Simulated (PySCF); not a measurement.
All of these have the formula C4H8FNSi2. Method used: TDDFT wB97X-D/def2-SVPD, vertical, gas phase, core orbitals frozen in the response in PySCF. Geometries: PBE0-D3(BJ)/def2-SVP; one conformer of each isolated species.

A. `C#C[Si@@H]1C[C@@H](F)[SiH2]N1`
B. `C[C@@H]1[SiH2][C@@H](F)[Si@H]1C#N`
C. `N#C[Si@H]1[C@H](F)CC[SiH2]1`
D. `N#C[C@@H]1C[SiH2][SiH2][C@@H]1F`

Lowest singlet levels (six at most, fewer where fewer were computed) with oscillator strengths:

1. 5.94 eV (f 0.000); 6.18 eV (f 0.007); 6.26 eV (f 0.001); 6.43 eV (f 0.013); 7.09 eV (f 0.007); 7.33 eV (f 0.020)
2. 6.16 eV (f 0.009); 6.45 eV (f 0.020); 6.68 eV (f 0.087); 6.84 eV (f 0.006); 7.02 eV (f 0.008); 7.09 eV (f 0.011)
3. 6.62 eV (f 0.022); 6.75 eV (f 0.061); 7.52 eV (f 0.007); 7.61 eV (f 0.228); 7.74 eV (f 0.024); 7.76 eV (f 0.036)
4. 6.13 eV (f 0.010); 6.42 eV (f 0.088); 6.96 eV (f 0.135); 7.06 eV (f 0.028); 7.34 eV (f 0.009); 7.47 eV (f 0.138)

Question: Match each spectrum to its molecule.

Answer: 1 = A, 2 = B, 3 = D, 4 = C.
- A: S1 at 5.94 eV, HOMO-1→LUMO (43%), HOMO-3→LUMO+1 (12%), HOMO-3→LUMO (9%); Löwdin shares by element: HOMO nitrogen 48%, silicon 13% or more, hydrogen 8% or more, carbon 6% or more (atoms not listed hold the other 25%); LUMO carbon 38% or more, silicon 27% (atoms not listed hold the other 34%); HOMO -9.54 and LUMO 1.19 eV.
- B: S1 at 6.16 eV, HOMO→LUMO (86%); Löwdin shares by element: HOMO carbon 32% or more, silicon 28%, fluorine 19% (atoms not listed hold the other 21%); LUMO carbon 27% or more, silicon 20% or more, nitrogen 14% (atoms not listed hold the other 38%); HOMO -10.05 and LUMO 0.65 eV.
- C: S1 at 6.13 eV, HOMO→LUMO (51%), HOMO→LUMO+1 (38%); Löwdin shares by element: HOMO silicon 46%, carbon 22% or more (atoms not listed hold the other 32%); LUMO silicon 36%, carbon 20% or more, nitrogen 19% (atoms not listed hold the other 25%); HOMO -9.85 and LUMO 0.85 eV.
- D: S1 at 6.62 eV, HOMO→LUMO+1 (52%), HOMO→LUMO (42%); Löwdin shares by element: HOMO silicon 57%, carbon 21% or more (atoms not listed hold the other 22%); LUMO silicon 46%, carbon 12% or more (atoms not listed hold the other 42%); HOMO -10.06 and LUMO 1.11 eV.
B and C have S1 within 0.03 eV of each other; their strongest listed levels stand at 6.68 eV (f 0.087) and 7.47 eV (f 0.138).

Cost: 4 timed runs behind this (TDDFT wB97X-D/def2-SVPD; inputs of 16 atoms) took 29 to 88 s of wall time each, on one thread of AMD EPYC 9R45 or Intel Xeon Platinum 8488C (where recorded). Some hosts were shared with other jobs.
